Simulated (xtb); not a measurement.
xtb input (GFN2-xTB):

```bash
xtb mol.xyz --gfn 2 --sp --chrg -1 --uhf 0
```
mol.xyz:
```
17

C      2.82173425    -0.00403984    -0.35676528
C      1.29496453    -0.03229472    -0.50883510
C      0.60144329     0.88422089     0.47451730
C     -0.62954925     0.55061363     0.90514646
C     -1.50154288    -0.63717286     0.51700118
C     -2.48121067    -0.31646685    -0.62167500
H      3.10658394    -0.35383324     0.64048544
H      3.32903952    -0.63583375    -1.10035365
H      3.18486921     1.02315842    -0.44832088
H      1.05594735     0.31076333    -1.52835414
H      0.98195593    -1.10072964    -0.48062524
H     -1.14542284     1.21853685     1.61071422
H     -2.08475489    -0.98075615     1.38516499
H     -0.88154159    -1.48594694     0.20875069
H     -3.12732053     0.52327784    -0.34670616
H     -1.92923204    -0.01925344    -1.51632898
H     -3.12515975    -1.16854484    -0.88076352
```

End of the output:

```
         :::::::::::::::::::::::::::::::::::::::::::::::::::::
         ::                     SUMMARY                     ::
         :::::::::::::::::::::::::::::::::::::::::::::::::::::
         :: total energy             -18.516195636995 Eh    ::
         :: gradient norm              0.027928887356 Eh/a0 ::
         :: HOMO-LUMO gap              3.690186493015 eV    ::
         ::.................................................::
         :: SCC energy               -18.789620715357 Eh    ::
         :: -> isotropic ES            0.121513023321 Eh    ::
         :: -> anisotropic ES          0.019276453032 Eh    ::
         :: -> anisotropic XC          0.009854743227 Eh    ::
         :: -> dispersion             -0.011317690482 Eh    ::
         :: repulsion energy           0.273425078362 Eh    ::
         :: add. restraining           0.000000000000 Eh    ::
         :: total charge              -1.000000000000 e     ::
         :::::::::::::::::::::::::::::::::::::::::::::::::::::

           -------------------------------------------------
          |                Property Printout                |
           -------------------------------------------------

    * Orbital Energies and Occupations

         #    Occupation            Energy/Eh            Energy/eV
      -------------------------------------------------------------
         1        2.0000           -0.4382600             -11.9257
       ...           ...                  ...                  ...
         6        2.0000           -0.3321135              -9.0373
         7        2.0000           -0.3252508              -8.8505
         8        2.0000           -0.3182132              -8.6590
         9        2.0000           -0.3158758              -8.5954
        10        2.0000           -0.2870978              -7.8123
        11        2.0000           -0.2834237              -7.7124
        12        2.0000           -0.2658030              -7.2329
        13        2.0000           -0.2640602              -7.1854
        14        2.0000           -0.2448651              -6.6631
        15        2.0000           -0.2333986              -6.3511
        16        2.0000           -0.1841756              -5.0117
        17        2.0000           -0.1119575              -3.0465
        18        2.0000           -0.0576865              -1.5697 (HOMO)
        19                          0.0779254               2.1205 (LUMO)
        20                          0.2831731               7.7055
        21                          0.2946286               8.0173
        22                          0.2965666               8.0700
        23                          0.3103242               8.4444
        24                          0.3236886               8.8080
        25                          0.3261805               8.8758
        26                          0.3364517               9.1553
        27                          0.3451394               9.3917
        28                          0.3570269               9.7152
        29                          0.3787912              10.3074
       ...                                ...                  ...
        35                          0.8400669              22.8594
      -------------------------------------------------------------
                  HL-Gap            0.1356119 Eh            3.6902 eV
             Fermi-level            0.0101195 Eh            0.2754 eV

     #   Z          covCN         q      C6AA      α(0)
     1   6 C        3.748    -0.074    21.988     6.688
     2   6 C        3.802    -0.012    20.782     6.490
     3   6 C        1.960    -0.346    42.018    10.468
     4   6 C        2.888    -0.107    30.690     9.083
     5   6 C        3.797    -0.036    21.228     6.560
     6   6 C        3.747    -0.069    21.892     6.674
     7   1 H        0.924    -0.005     3.144     2.773
     8   1 H        0.923    -0.034     3.714     3.014
     9   1 H        0.924     0.003     3.007     2.712
    10   1 H        0.923    -0.049     4.062     3.152
    11   1 H        0.921    -0.065     4.485     3.312
    12   1 H        0.923    -0.102     5.627     3.710
    13   1 H        0.923    -0.050     4.099     3.166
    14   1 H        0.924    -0.026     3.551     2.947
    15   1 H        0.924    -0.005     3.147     2.774
    16   1 H        0.924     0.006     2.957     2.689
    17   1 H        0.923    -0.029     3.617     2.974

 Mol. C6AA /au·bohr⁶  :       2675.293590
 Mol. C8AA /au·bohr⁸  :      56559.709558
 Mol. α(0) /au        :         79.185592

Wiberg/Mayer (AO) data.
largest (>0.10) Wiberg bond orders for each atom

 ---------------------------------------------------------------------------
     #   Z sym  total        # sym  WBO       # sym  WBO       # sym  WBO
 ---------------------------------------------------------------------------
     1   6 C    3.988 --     2 C    1.001     7 H    0.990     9 H    0.990
                             8 H    0.987
     2   6 C    3.938 --     1 C    1.001     3 C    0.989    10 H    0.967
                            11 H    0.949
     3   6 C    3.034 --     4 C    1.915     2 C    0.989
     4   6 C    3.883 --     3 C    1.915    12 H    0.959     5 C    0.953
     5   6 C    3.954 --     6 C    0.997    13 H    0.975    14 H    0.969
                             4 C    0.953
     6   6 C    3.991 --     5 C    0.997    16 H    0.990    15 H    0.990
                            17 H    0.986
     7   1 H    1.000 --     1 C    0.990
     8   1 H    0.998 --     1 C    0.987
     9   1 H    1.000 --     1 C    0.990
    10   1 H    0.998 --     2 C    0.967
    11   1 H    0.996 --     2 C    0.949
    12   1 H    0.989 --     4 C    0.959
    13   1 H    0.997 --     5 C    0.975
    14   1 H    0.999 --     5 C    0.969
    15   1 H    1.000 --     6 C    0.990
    16   1 H    1.000 --     6 C    0.990
    17   1 H    0.999 --     6 C    0.986
 ---------------------------------------------------------------------------

Topologies differ in total number of bonds
Writing topology from bond orders to xtbtopo.mol

molecular dipole:
                 x           y           z       tot (Debye)
 q only:       -0.062      -0.456      -0.542
   full:       -0.425      -1.176      -0.919       3.944
Note: The following floating-point exceptions are signalling: IEEE_UNDERFLOW_FLAG IEEE_DENORMAL
normal termination of xtb
molecular quadrupole (traceless):
                xx          xy          yy          xz          yz          zz
 q only:       -6.214      -1.000       3.211       2.433      -2.078       3.002
  q+dip:       -3.597      -2.273       1.006      -0.112      -2.823       2.591
   full:       -3.771      -2.709       0.802       0.455      -3.202       2.969

           -------------------------------------------------
          | TOTAL ENERGY              -18.516195636995 Eh   |
          | GRADIENT NORM               0.027928887356 Eh/α |
          | HOMO-LUMO GAP               3.690186493015 eV   |
           -------------------------------------------------

------------------------------------------------------------------------
------------------------------------------------------------------------
 total:
 SCF:
```
